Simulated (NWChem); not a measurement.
```tsv
	SMILES	formula	geometry optimised at
A	[CH3][La]([F])[F]	CH3F2La	PBE0/def2-SVP
B	[SiH3][Be][F]	BeSiH3F	PBE0/def2-SVP
C	[Te](F)[SiH3]	SiH3TeF	PBE0/def2-SVP
D	[CH3][Bi]([F])[F]	CH3BiF2	PBE0/def2-SVP
```

Task: Rank by static isotropic polarisability, lowest first, as NWChem gives it at PBE/def2-SVPD; def2 core potentials past Kr.

Result: B (49.8 bohr³), D (58.9 bohr³), A (63.2 bohr³), C (74.5 bohr³)
